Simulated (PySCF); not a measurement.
Job file and geometry (Å, from GFN2-xTB) of an NMR shielding run on `C=C[Si@@H]1C[C@@H](F)C[Si@H]1Br`, C$_{5}$H$_{10}$BrFSi$_{2}$, GIAO PBE0/pcSseg-1 NMR shielding, non-relativistic, gas phase in PySCF 2.14.0, density-fitted response routines; density fitting, a coarse starting grid and PySCF grid level 2 are the driver's defaults:

```
$ OMP_NUM_THREADS=1 python probes_run.py task.json out

{"job": {"kind": "nmr", "xc": "PBE0", "basis": "pcSseg-1"}, "charge": 0, "multiplicity": 1}
C      3.511280     0.257052    -0.379082
C      2.284628    -0.082869    -0.741015
Si     0.785184     0.037301     0.385187
C     -0.418229    -1.418911     0.035128
C     -1.833811    -0.939211     0.328446
F     -1.896858    -0.617697     1.680223
C     -2.214665     0.303476    -0.468329
Si    -0.804769     1.590138    -0.297847
Br    -1.409284     3.166505     1.171357
H      3.724422     0.620527     0.612709
H      4.357657     0.188090    -1.045037
H      2.126963    -0.441270    -1.751845
H      1.178559     0.063942     1.797814
H     -0.205515    -2.291373     0.652057
H     -0.368802    -1.740701    -1.005604
H     -2.571092    -1.742465     0.188447
H     -2.347262     0.016018    -1.511079
H     -3.176681     0.670758    -0.108982
H     -0.731529     2.369940    -1.534845
```

Question: What does the program print?

Answer: 
```
coarse grid: 76080 points
cycle   1  E = -3448.2861314976  dE = -2.833e-01  |g| = 9.014e-01  |ddm| = 4.111e+00
cycle   2  E = -3448.2587271629  dE =  2.740e-02  |g| = 8.211e-01  |ddm| = 1.139e+00
cycle   3  E = -3448.3676898860  dE = -1.090e-01  |g| = 2.075e-01  |ddm| = 7.628e-01
cycle   4  E = -3448.3735873453  dE = -5.897e-03  |g| = 5.202e-02  |ddm| = 1.454e-01
cycle   5  E = -3448.3740336022  dE = -4.463e-04  |g| = 1.270e-02  |ddm| = 5.011e-02
cycle   6  E = -3448.3740719080  dE = -3.831e-05  |g| = 1.763e-03  |ddm| = 1.537e-02
cycle   7  E = -3448.3740724502  dE = -5.422e-07  |g| = 8.435e-04  |ddm| = 2.805e-03
final grid: 158296 points
cycle   8  E = -3448.3741026861  dE =  5.838e-08  |g| = 1.146e-03  |ddm| = 3.272e-03
cycle   9  E = -3448.3741022632  dE =  4.229e-07  |g| = 1.690e-03  |ddm| = 2.802e-03
cycle  10  E = -3448.3741030382  dE = -7.750e-07  |g| = 1.982e-04  |ddm| = 1.683e-03
cycle  11  E = -3448.3741030480  dE = -9.828e-09  |g| = 1.573e-05  |ddm| = 1.904e-04
cycle  12  E = -3448.3741030481  dE = -6.548e-11  |g| = 7.455e-06  |ddm| = 3.079e-05
converged SCF energy = -3448.3741030481

GIAO shielding tensors (ppm)
atom      isotropic    diamagn.    paramagn.     s11        s22        s33       span
  0 C       41.265     251.395    -210.130    -87.320     48.019    163.097    250.418
  1 C       47.269     262.004    -214.735    -69.823     40.803    170.828    240.652
  2 Si     381.673     881.315    -499.642    356.535    386.265    402.218     45.683
  3 C      158.979     255.413     -96.434    139.730    150.875    186.332     46.602
  4 C       90.550     244.700    -154.150     59.635     76.122    135.894     76.259
  5 F      353.805     478.101    -124.296    331.126    360.601    369.688     38.562
  6 C      153.387     255.549    -102.163    145.404    146.772    167.984     22.580
  7 Si     342.614     877.150    -534.535    272.367    363.280    392.196    119.830
  8 Br    2746.498    3124.360    -377.862   2595.136   2796.664   2847.694    252.558
  9 H       25.335      30.356      -5.020     21.002     24.625     30.379      9.377
 10 H       25.207      27.145      -1.938     21.559     24.583     29.480      7.921
 11 H       25.525      31.920      -6.395     22.638     24.758     29.177      6.539
 12 H       26.969      30.409      -3.439     23.972     25.553     31.383      7.411
 13 H       29.571      31.383      -1.812     25.301     27.359     36.054     10.753
 14 H       31.066      33.184      -2.119     26.847     28.408     37.941     11.095
 15 H       25.930      29.527      -3.597     23.493     23.832     30.465      6.971
 16 H       30.606      31.283      -0.677     26.175     28.135     37.509     11.334
 17 H       29.681      29.396       0.285     25.422     28.479     35.142      9.720
 18 H       26.068      28.170      -2.101     21.134     25.023     32.047     10.913
```

Relativistic effects, spin–orbit coupling among them, are left out; they matter for Br and for the light atoms bonded to it.

Size and cost of the density-fitted run: 241 basis functions, 68 s wall time on 1 thread of an Arm Neoverse V1, shared host; peak memory 1.1 GiB.
